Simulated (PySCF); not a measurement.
The numbers below are computed, except where a source is named.
## Ge2H3OF2

The system: Ge2H3OF2, a small molecule (built as: Ge site whose three back bonds go to OGeH3, F, F); neutral, doublet. The structure, one conformer, was relaxed in the gas phase by PBE0-D3(BJ)/def2-SVP. No frequency run checks that it is a minimum.

SMILES: [F][Ge]([F])[O][GeH3]

Coordinates in Å:
```
Ge1     1.780   -0.033    0.318
O2      0.180    0.583   -0.039
Ge3    -1.464   -0.140    0.061
F4      2.811    1.351    0.471
F5      2.377   -0.863   -1.089
H6     -1.830   -0.289    1.547
H7     -2.365    0.870   -0.657
H8     -1.443   -1.508   -0.642
```

EPR values by unrestricted B3LYP, IGLO-III on F O, def2-TZVP-core on Ge, pcH-1 on H (-core: s and p functions uncontracted, three tight s functions added).

(1) Predict g and the largest hyperfine couplings. Where does the spin sit?

(2) How do the isotropic couplings move with BHandHLYP?

## Answers

(1) g = 1.9934, 1.9987, 2.0029. The spin sits on Ge1 (72 %, bonded to 2 F + 1 O) by Mulliken populations.
```json
{"atom": "F5", "isotope": "19F", "isotropic (MHz)": "287.5", "dipolar, principal values (MHz)": "-188.1, -185.8, 374.0"}
{"atom": "F4", "isotope": "19F", "isotropic (MHz)": "279.3", "dipolar, principal values (MHz)": "-183.4, -181.9, 365.4"}
{"atom": "Ge1", "isotope": "73Ge", "isotropic (MHz)": "-546.7", "dipolar, principal values (MHz)": "-40.0, 19.6, 20.5"}
{"atom": "O2", "isotope": "17O", "isotropic (MHz)": "-40.4", "dipolar, principal values (MHz)": "-60.3, 29.6, 30.7"}
{"atom": "H7", "isotope": "1H", "isotropic (MHz)": "9.5", "dipolar, principal values (MHz)": "-1.3, -1.0, 2.3"}
{"atom": "H6", "isotope": "1H", "isotropic (MHz)": "-1.9", "dipolar, principal values (MHz)": "-1.8, -1.1, 2.9"}
```

(2) F5 287.5 to 324.2 MHz, F4 279.3 to 312.1 MHz, Ge1 -546.7 to -577.4 MHz, O2 -40.4 to -47.1 MHz.

Hyperfine couplings lack scalar relativity, which matters from Cu on.

Timing: of two timed runs behind this (inputs of 8 atoms), the shorter took 2.7 min of wall time and the longer 2.8 min, on one thread of AMD EPYC 7R43. The hosts were shared, so the times are rough.
